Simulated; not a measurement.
One geometry of C9H28Si13, a nanocrystal cut from zinc blende SiC (hydrogen-capped), several levels of theory.

```yaml
crystal:
  periodic: [false, false, false]
  atoms:
    - {symbol: Si, position_ang: [-2.915540, -0.713304, -1.483602]}
    - {symbol: Si, position_ang: [-2.913435, 1.486611, 0.715338]}
    - {symbol: Si, position_ang: [-0.721339, -0.721393, -3.700986]}
    - {symbol: Si, position_ang: [-0.717895, -2.914826, -1.482571]}
    - {symbol: Si, position_ang: [-0.705233, -0.704049, 0.705571]}
    - {symbol: Si, position_ang: [1.481990, -2.915564, 0.716449]}
    - {symbol: Si, position_ang: [1.486975, -0.714930, -1.487759]}
    - {symbol: Si, position_ang: [1.484918, -0.714305, 2.914682]}
    - {symbol: Si, position_ang: [-0.712291, 1.487686, -1.488253]}
    - {symbol: Si, position_ang: [-0.717802, 3.702360, 0.718503]}
    - {symbol: Si, position_ang: [1.489202, 1.487132, 0.711994]}
    - {symbol: Si, position_ang: [-0.712924, 1.486319, 2.914268]}
    - {symbol: Si, position_ang: [3.701171, -0.723272, 0.719354]}
    - {symbol: C, position_ang: [-1.802814, -1.800704, -2.573243]}
    - {symbol: C, position_ang: [-1.820985, 0.390482, -0.389069]}
    - {symbol: C, position_ang: [-1.798498, 2.576328, 1.800299]}
    - {symbol: C, position_ang: [0.361320, 0.360139, -2.577577]}
    - {symbol: C, position_ang: [0.387875, -1.821705, -0.388580]}
    - {symbol: C, position_ang: [0.390299, 0.390101, 1.820889]}
    - {symbol: C, position_ang: [2.573309, -1.802011, 1.801195]}
    - {symbol: C, position_ang: [2.577754, 0.359370, -0.362263]}
    - {symbol: C, position_ang: [0.363332, 2.577141, -0.362752]}
    - {symbol: H, position_ang: [-3.805863, 0.150964, -2.342081]}
    - {symbol: H, position_ang: [-3.796843, -1.576466, -0.615156]}
    - {symbol: H, position_ang: [-3.793990, 0.619082, 1.580186]}
    - {symbol: H, position_ang: [-3.804448, 2.344940, -0.148366]}
    - {symbol: H, position_ang: [-1.584328, 0.141871, -4.587594]}
    - {symbol: H, position_ang: [0.141113, -1.586072, -4.586752]}
    - {symbol: H, position_ang: [-1.583088, -3.793527, -0.613489]}
    - {symbol: H, position_ang: [0.144570, -3.807781, -2.340119]}
    - {symbol: H, position_ang: [-1.577586, -1.574959, 1.578402]}
    - {symbol: H, position_ang: [0.612781, -3.794340, 1.581427]}
    - {symbol: H, position_ang: [2.339015, -3.808347, -0.146716]}
    - {symbol: H, position_ang: [2.357735, -1.587956, -2.359581]}
    - {symbol: H, position_ang: [0.616481, -1.576814, 3.796634]}
    - {symbol: H, position_ang: [2.344432, 0.149500, 3.804465]}
    - {symbol: H, position_ang: [-1.583834, 2.359492, -2.360509]}
    - {symbol: H, position_ang: [-1.581586, 4.587725, -0.145237]}
    - {symbol: H, position_ang: [0.145521, 4.589267, 1.581110]}
    - {symbol: H, position_ang: [2.362002, 2.358837, 1.583085]}
    - {symbol: H, position_ang: [-1.577168, 0.619057, 3.795689]}
    - {symbol: H, position_ang: [0.151692, 2.344438, 3.804604]}
    - {symbol: H, position_ang: [4.585319, -1.588536, -0.144155]}
    - {symbol: H, position_ang: [4.589291, 0.138802, 1.581956]}
    - {symbol: H, position_ang: [-2.451975, -2.448996, -3.204302]}
    - {symbol: H, position_ang: [-2.446394, 3.208538, 2.448742]}
    - {symbol: H, position_ang: [1.006149, 1.003850, -3.219051]}
    - {symbol: H, position_ang: [3.204429, -2.450647, 2.449959]}
    - {symbol: H, position_ang: [3.219135, 1.002963, -1.007306]}
    - {symbol: H, position_ang: [1.008046, 3.217459, -1.007735]}
basis:
  gaussian: {orbitals: STO-3G}
hamiltonian: {xc: hf}
scf: {omitted_lower_state_checks: [starts]}
output: {orbitals: {seedname: orbitals}}
```

The file start.molden holds the orbitals of an earlier run on this structure, at another level or in another basis.

```sh
$ dft run in.yaml --threads 2 --pin off --events-out ev --progress --plain --max-ram 32768MiB --backend cuda --devices 0, --max-vram 18GiB
```

Shortened log:

```
Functional definition: HF
2390 factors; integrals over basis functions are off by at most 4.1e-5 eV
mean field evaluation 1: about -110644.3340 eV, gradient 3.3e1 eV
mean field evaluation 2: about -110645.0113 eV, gradient 3.2e1 eV
mean field evaluation 4: about -110650.0350 eV, gradient 2.0e0 eV
mean field evaluation 8: about -110650.0545 eV, gradient 6.5e-6 eV
mean field -110650.05450588 eV, -4066.3145017904 hartree, gradient 6.5e-6 eV, S^2 0.000000; 0 other end points of the search recorded, 0 dependent functions left out
reference -110650.05450588 eV, -4066.3145017904 hartree; 132, 132 occupied and 58, 58 virtual orbitals, 2390 factors
Total energy: -110650.05450588 eV, -4066.3145017904 hartree
Checks for a lower state left out: starts
```

Hardware: 2 threads of AMD EPYC 7R13 on a shared host and a share (18 GiB) of an NVIDIA H100 80GB HBM3. Wall time 9.5 s.

As the first input, with `gaussian: {orbitals: 6-31G}` (abridged; 7.5 s):

```
Functional definition: HF
mean field -111909.26493856 eV, -4112.5896316680 hartree, gradient 7.4e-5 eV, S^2 0.000000
Total energy: -111909.26493856 eV, -4112.5896316680 hartree
Checks for a lower state left out: starts
```

The first input with `gaussian: {orbitals: def2-SVP, fitting: {mean_field: def2-universal-jkfit}, initial_orbitals: start.molden}`, `hamiltonian: {xc: {text: "exchange = 0.95*pbe_x + 0.05*exact_x\ncorrelation = pbe_c"}}` (abridged; 13 s):

```
Functional definition: unnamed
mean field -112103.01905195 eV, -4119.7099640037 hartree, gradient 1.1e-5 eV, S^2 0.000000
Total energy: -112103.01912432 eV, -4119.7099666631 hartree
Checks for a lower state left out: starts
```

First input, but with `gaussian: {orbitals: def2-SVP, initial_orbitals: start.molden}`, `hamiltonian: {xc: pbe}`, `correlation: {method: rpa}` and without the key `output` (abridged; 19 s):

```
Functional definition: PBE
mean field -112100.43980488 eV, -4119.6151784221 hartree, gradient 2.1e-6 eV, S^2 0.000000
74 core orbitals not correlated: weight in the atoms' cores, before any rotation towards them, 1.000 or more for the frozen orbitals, at most 0.000 for the correlated occupied ones
Total energy: -112006.45729225 eV, -4116.1613847866 hartree
Checks for a lower state left out: starts
```

The first input with `gaussian: {orbitals: def2-SVP, fitting: {mean_field: def2-universal-jkfit}, initial_orbitals: start.molden}`, `hamiltonian: {xc: {text: "exchange = 0.85*pbe_x + 0.15*exact_x\ncorrelation = pbe_c"}}` (abridged; 10 s):

```
Functional definition: unnamed
mean field -112108.24673839 eV, -4119.9020779370 hartree, gradient 2.2e-5 eV, S^2 0.000000
Total energy: -112108.24680337 eV, -4119.9020803250 hartree
Checks for a lower state left out: starts
```

Geometry: PBE-D4/def2-SVP.

Correlated methods freeze 74 core orbitals. Single mean-field runs in def2-SVP are fitted with def2-universal-jkfit.
